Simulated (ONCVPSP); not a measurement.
# silicon (Si) ONCV: all-electron and pseudo phase curves

silicon, optimised norm-conserving Vanderbilt (ONCV), made with ONCVPSP 4.0.1 (Wu-Cohen, scalar-relativistic). Core [Ne], reference 3s2 3p2. Waves: 3s: rc 1.85 bohr, ncon 5, nbas 9, qcut 4.2 1/bohr, 2 projectors, debl 2.3 Ha; 3p: rc 1.60 bohr, ncon 4, nbas 7, qcut 4.6 1/bohr, 1 projector; d scattering state at 0.1 Ha: rc 1.95 bohr, ncon 4, nbas 6, qcut 4.7 1/bohr, 3 projectors, debl 1.2 Ha. Local part: polynomial inside 1.05 bohr (lpopt 5, dvloc0 3 Ha). Core correction: none.

The phase is arctan(r·R′/R) of the radial function R(r), unwrapped; energies in Ha, scanned from -2 to 5 Ha. A pole is an energy at which the radial function vanishes at the test radius. The pseudo phase is shifted by a multiple of π to meet the all-electron one at the reference energy, and phase errors are pseudo minus all-electron; the curves can meet again beyond the range given. Levels narrower than the energy grid can be missing from the lists of poles.

| channel | radius (bohr) | reference energy (Ha) | poles, all-electron | poles, pseudo | unbroken range about the reference energy with phases within 0.05 rad | phase error 1 Ha above the reference energy (rad) |
| --- | --- | --- | --- | --- | --- | --- |
| s | 1.88 | -0.40 | 1.40 | 1.40 | below 3.5 | -0.000 |
| p | 1.63 | -0.15 | 3.06 | 2.27 | below 1.5 | -0.030 |
| d | 1.98 | 0.10 | 1.84 | 1.84 | the whole range | +0.000 |

Note: ghosts flagged at negative energy: d at -36410.4 eV; GHOST(+) flagged for s at 141.7 eV. A true bound ghost makes a file unfit for plane-wave use.

Phases in the p channel:

```json
{"E (Ha)": "-1.98", "all-electron": "1.095", "pseudo": "1.063"}
{"E (Ha)": "-1.80", "all-electron": "1.054", "pseudo": "1.024"}
{"E (Ha)": "-1.62", "all-electron": "1.006", "pseudo": "0.978"}
{"E (Ha)": "-1.44", "all-electron": "0.948", "pseudo": "0.921"}
{"E (Ha)": "-1.26", "all-electron": "0.875", "pseudo": "0.851"}
{"E (Ha)": "-1.08", "all-electron": "0.785", "pseudo": "0.763"}
{"E (Ha)": "-0.90", "all-electron": "0.668", "pseudo": "0.650"}
{"E (Ha)": "-0.72", "all-electron": "0.518", "pseudo": "0.504"}
{"E (Ha)": "-0.54", "all-electron": "0.326", "pseudo": "0.318"}
{"E (Ha)": "-0.36", "all-electron": "0.092", "pseudo": "0.089"}
{"E (Ha)": "-0.18", "all-electron": "-0.169", "pseudo": "-0.169"}
{"E (Ha)": "0.00", "all-electron": "-0.426", "pseudo": "-0.428"}
{"E (Ha)": "0.18", "all-electron": "-0.650", "pseudo": "-0.657"}
{"E (Ha)": "0.36", "all-electron": "-0.831", "pseudo": "-0.844"}
{"E (Ha)": "0.54", "all-electron": "-0.972", "pseudo": "-0.992"}
{"E (Ha)": "0.72", "all-electron": "-1.081", "pseudo": "-1.107"}
{"E (Ha)": "0.90", "all-electron": "-1.167", "pseudo": "-1.198"}
{"E (Ha)": "1.08", "all-electron": "-1.236", "pseudo": "-1.272"}
{"E (Ha)": "1.26", "all-electron": "-1.292", "pseudo": "-1.334"}
{"E (Ha)": "1.44", "all-electron": "-1.338", "pseudo": "-1.386"}
{"E (Ha)": "1.62", "all-electron": "-1.377", "pseudo": "-1.432"}
{"E (Ha)": "1.80", "all-electron": "-1.411", "pseudo": "-1.473"}
{"E (Ha)": "1.98", "all-electron": "-1.441", "pseudo": "-1.512"}
{"E (Ha)": "2.16", "all-electron": "-1.468", "pseudo": "-1.548"}
{"E (Ha)": "2.34", "all-electron": "-1.491", "pseudo": "-1.585"}
{"E (Ha)": "2.52", "all-electron": "-1.513", "pseudo": "-1.622"}
{"E (Ha)": "2.70", "all-electron": "-1.534", "pseudo": "-1.662"}
{"E (Ha)": "2.88", "all-electron": "-1.553", "pseudo": "-1.707"}
{"E (Ha)": "3.06", "all-electron": "-1.571", "pseudo": "-1.760"}
{"E (Ha)": "3.24", "all-electron": "-1.589", "pseudo": "-1.826"}
{"E (Ha)": "3.42", "all-electron": "-1.606", "pseudo": "-1.915"}
{"E (Ha)": "3.60", "all-electron": "-1.623", "pseudo": "-2.044"}
{"E (Ha)": "3.78", "all-electron": "-1.641", "pseudo": "-2.250"}
{"E (Ha)": "3.96", "all-electron": "-1.659", "pseudo": "-2.598"}
{"E (Ha)": "4.14", "all-electron": "-1.678", "pseudo": "-3.124"}
{"E (Ha)": "4.32", "all-electron": "-1.698", "pseudo": "-3.636"}
{"E (Ha)": "4.50", "all-electron": "-1.720", "pseudo": "-3.966"}
{"E (Ha)": "4.68", "all-electron": "-1.744", "pseudo": "-4.160"}
{"E (Ha)": "4.86", "all-electron": "-1.771", "pseudo": "-4.281"}
```

The ONCVPSP run behind this took 3.4 s (wall time) on one thread (processor not recorded).
